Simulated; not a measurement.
Coulomb parameter of the 5f shell of the neptunium ion Np+ in the model configuration [Rn] 5f4 6d1 7s1, as a second difference U = [E(n + 0.5) + E(n - 0.5) - 2 E(n)] / (0.5)^2 with all orbitals relaxed. "Bare": the charge of the atom changes with n. "Screened": the 7s shell takes up the change at fixed total charge, which measures U(5f,5f) + U(7s,7s) - 2 U(5f,7s). Calculated with a radial shooting solver on a logarithmic mesh with Libxc functionals: scalar-relativistic Kohn-Sham, SCAN, spin-unpolarised, spherical densities, finite nucleus; meta-GGA in the generalised Kohn-Sham scheme; Fermi nuclear charge, rms radius 5.7436 fm.

case                  configuration  E - E(n) (eV)
start              [Rn] 5f4 6d1 7s1          0.000
bare +0.5        [Rn] 5f4.5 6d1 7s1         -3.841
bare -0.5        [Rn] 5f3.5 6d1 7s1          6.628
screened +0.5  [Rn] 5f4.5 6d1 7s0.5         -0.077
screened -0.5  [Rn] 5f3.5 6d1 7s1.5          0.796

U(bare) = 11.148 eV, U(screened by 7s) = 2.873 eV, against the Slater integral F0(5f,5f) = 17.887 eV with frozen orbitals.

Timing: 5 timed runs behind this needed 0.16 to 0.17 s of wall time each (median 0.16 s), on one thread (processor not recorded).
